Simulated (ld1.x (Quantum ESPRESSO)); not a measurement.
Which change was made? (Es, TM)

- Element: einsteinium (Es)
- Generator: ld1.x (Quantum ESPRESSO) 7.5
- Type: norm-conserving Troullier–Martins (Kleinman–Bylander form)
- Functional: PBE
- Relativity: scalar-relativistic
- Frozen core: [Rn]
- Valence charge: 13
- Reference configuration: 5f11 6d0 7s1.5 7p0.5
- Partial waves: 7p (bound): rc 3.65 bohr; 6d (bound, empty): rc 2.50 bohr; 5f (bound): rc 1.25 bohr; 7s (bound): rc 2.50 bohr
- Local potential: the s channel
- Core correction: none

Cutoffs, loose and tight: the cutoffs (Ry, on a coarse ladder) from which the occupation-weighted sum of valence levels, in a spherical-Bessel basis at the reference potential, stays within 10 and 1 mRy of its value at 400 Ry. They do not see the model core or the augmentation charge, which bear on the density cutoff. Test errors are all-electron minus pseudo excitation energies from the reference, over the configurations 5f11 6d0 7s2 7p0; 5f11 6d0 7s1 7p0; 5f11 6d0 7s0 7p0; 5f10 6d0 7s0 7p0; 5f12 6d0 7s0 7p0; 5f11 6d0 7s1.5 7p0; 5f10 6d1 7s2 7p0; variants that change the core or the reference have their own tests. The largest error is taken over the tests solved by every variant that gives reliable tests at all, those not shown here included: 5f10 6d0 7s0 7p0; 5f11 6d0 7s0 7p0; 5f11 6d0 7s1.5 7p0; 5f12 6d0 7s0 7p0.

The base gives: outcome: generated; cutoff, loose: 160 Ry; cutoff, tight: 230 Ry; bound ghosts: none; largest test error (meV): -949.

After one change the result is: outcome: generated; cutoff, loose: 160 Ry; cutoff, tight: 230 Ry; bound ghosts: s; largest test error (meV): -435. Which change was it?
A. type RRKJ; local potential the p channel
B. wave 7p (bound): rc 3.65 bohr becomes 7p (bound): rc 3.14 bohr
C. local potential the d channel

C. The others give: wave 7p (bound): rc 3.65 bohr becomes 7p (bound): rc 3.14 bohr → outcome: failed: run_pseudo: Errors in PS-KS equation | type RRKJ; local potential the p channel → outcome: failed: compute_chi: n is too large.

Time and hardware: 4 timed runs behind this (2 unconverged or failed) lasted 0.2 to 4.1 s of wall time each, on one thread (processor not recorded).
